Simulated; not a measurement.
Consider the ligand exchange at the Al–N bond: `CC[NH][AlH2]` + `OP[SiH3]` → `O[P]([AlH2])[SiH3]` + `CCN`.

Gas-phase electronic energies from the program, PBE0-D4/def2-TZVP geometries. CCSD(T)/CBS is the MP2 limit (def2-TZVPP, def2-QZVPP) plus CCSD(T) − MP2 in def2-TZVPP, frozen cores. Functionals use def2-TZVPP. One conformer a species, not always the lowest.

| level | ΔE (kJ/mol) |
| --- | --- |
| r2SCAN-D4 | 52.1 |
| r2SCAN0-D4 | 52.1 |
| CAM-B3LYP | 66.2 |
| CCSD(T)/def2-SVP | 65.4 |

Task: What does CCSD(T)/CBS give? (Best estimate.)

Result: The calculation gave: +56.0 kJ/mol. The listed levels differ from it by -3.9, -3.9, 10.2, 9.4 kJ/mol.

Largest T1 diagnostic among the species: 0.014.

At CCSD(T), def2-SVP lies +9.4 kJ/mol from the extrapolated value and def2-TZVPP +3.0 kJ/mol. From BLYP to BHLYP (50 % exact exchange), in def2-TZVPP and without D4, ΔE moves by +3.5 kJ/mol.

CCSD(T)/CBS has its own doubt, a few kJ/mol and more with outer-core shells, so smaller differences from it don't rank the levels.

Wall times of runs on species here (8 to 12 atoms): CCSD(T)/def2-SVP single point (4 runs), 1.2 to 5.5 s each; CCSD(T)/def2-TZVPP single point (4 runs), 19 s to 10 min each. They ran on 2 threads of Arm Neoverse V1 or Intel Xeon at 2.6 GHz (where recorded). Some hosts were shared, and the program was a development build.
